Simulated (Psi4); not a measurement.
C₃H₈Si, charge -1, doublet, at a GFN2-xTB geometry (a state made from the parent by changing its charge; the spin is typed, not shown lowest) (a gas-phase anion, which may not be bound at this level).

Psi4 was given this input:
```
memory 2 GB

molecule {
-1 2
  C     0.87358950    0.23056578    1.03905851
  C     1.00653027   -0.63700799   -0.20517026
  Si   -0.79415104   -0.26922189   -0.78421052
  C    -0.32092081    1.09362873    0.64932921
  H     1.78597706    0.79240566    1.30870886
  H     0.61716901   -0.39661291    1.90276145
  H     1.77312593   -0.24608686   -0.88426003
  H     1.29036866   -1.67518887    0.01645795
  H    -1.85756528   -0.97356403   -0.00238474
  H    -0.87099019   -1.22873330   -2.01722684
  H     0.01757697    2.06345240    0.26107420
  H    -0.99274117    1.31031528    1.49451183
}

set basis cc-pvdz
set reference uks

energy('r2scan')
print_variables()
```

What does this run give for the total energy, nuclear repulsion energy, <S^2>, number of basis functions?


The total energy is -408.4402 Eh and the nuclear repulsion energy is 165.3930 Eh. The <S^2> is 0.755 and the number of basis functions is 100.

A gas-phase anion may not be bound at this level; its values then depend on the basis.

These values belong to the state on which the SCF converged, which isn't shown to be the lowest.
